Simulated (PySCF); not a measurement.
**Two-component Hartree-Fock for Fm⁶⁸⁺ (fermium, charge +68)**

Start: [Ar] 3d10 4s2 4p2; 4p1/2 filled at m_j = -1/2, +1/2. Calculated with PySCF 2.14 in an even-tempered Gaussian basis (15 s from 14 bohr⁻², ratio 2.8; 14 p from 18 bohr⁻², ratio 2.8; 8 d from 31 bohr⁻², ratio 2.8; 4 f from 71 bohr⁻², ratio 3): generalised Hartree-Fock with the X2C-1e Hamiltonian and a Gaussian nucleus; one run each with spin-orbit coupling (SO) switched off, then screened by Boettger's factors.

```json
{"spinor shell": "1s1/2", "electrons": "2", "ε, spin-free (eV)": "-147418.1", "ε, screened SO (eV)": "-147266.2", "weight of nominal j (screened SO)": "1.000", "rms radius, screened SO (bohr)": "0.0134"}
{"spinor shell": "2s1/2", "electrons": "2", "ε, spin-free (eV)": "-32243.6", "ε, screened SO (eV)": "-32189.8", "weight of nominal j (screened SO)": "1.000", "rms radius, screened SO (bohr)": "0.0542"}
{"spinor shell": "2p1/2", "electrons": "2", "ε, spin-free (eV)": "-26880.5", "ε, screened SO (eV)": "-31279.4", "weight of nominal j (screened SO)": "1.000", "rms radius, screened SO (bohr)": "0.0450"}
{"spinor shell": "3s1/2", "electrons": "2", "ε, spin-free (eV)": "-11497.4", "ε, screened SO (eV)": "-11475.1", "weight of nominal j (screened SO)": "1.000", "rms radius, screened SO (bohr)": "0.138"}
{"spinor shell": "3p1/2", "electrons": "2", "ε, spin-free (eV)": "-10000.7", "ε, screened SO (eV)": "-11079.8", "weight of nominal j (screened SO)": "1.000", "rms radius, screened SO (bohr)": "0.129"}
{"spinor shell": "3p3/2", "electrons": "4", "ε, spin-free (eV)": "-10000.7", "ε, screened SO (eV)": "-9619.0", "weight of nominal j (screened SO)": "1.000", "rms radius, screened SO (bohr)": "0.149"}
{"spinor shell": "3d3/2", "electrons": "4", "ε, spin-free (eV)": "-8876.2", "ε, screened SO (eV)": "-9035.5", "weight of nominal j (screened SO)": "1.000", "rms radius, screened SO (bohr)": "0.128"}
{"spinor shell": "3d5/2", "electrons": "6", "ε, spin-free (eV)": "-8876.2", "ε, screened SO (eV)": "-8749.8", "weight of nominal j (screened SO)": "1.000", "rms radius, screened SO (bohr)": "0.132"}
{"spinor shell": "4s1/2", "electrons": "2", "ε, spin-free (eV)": "-5567.5", "ε, screened SO (eV)": "-5560.3", "weight of nominal j (screened SO)": "1.000", "rms radius, screened SO (bohr)": "0.284"}
{"spinor shell": "4p1/2", "electrons": "2", "ε, spin-free (eV)": "-5053.5", "ε, screened SO (eV)": "-5406.0", "weight of nominal j (screened SO)": "1.000", "rms radius, screened SO (bohr)": "0.273"}
```

(1) Where does 2p3/2 lie, and what is the 2p spin-orbit splitting (screened SO)?

```csv
quantity,spin-free,screened SO
E (hartree),-30475.86592,-30648.67215
M_J,0,0
⟨J²⟩,2.000,0.000
⟨L²⟩,2.000,1.489
⟨S²⟩,2.000,1.489
```

Breit and QED terms are absent; they matter most for the inner s and p1/2 levels.

Densities and radii are taken from the X2C orbitals without a picture-change correction, which distorts them close to the nucleus.

Without spin-orbit coupling the j labels of p, d and f shells carry no meaning; the spin-free column gives the mean over the occupied spinors of each nl shell.

## Answers

(1) At -25411.1 eV, 5868.3 eV above 2p1/2.

Cost: of two timed runs behind this, the shorter took 9.3 s of wall time and the longer 17 s, on one thread of Arm Neoverse V1. The hosts were shared with other jobs. Work shared with other runs, such as the integrals, isn't counted.
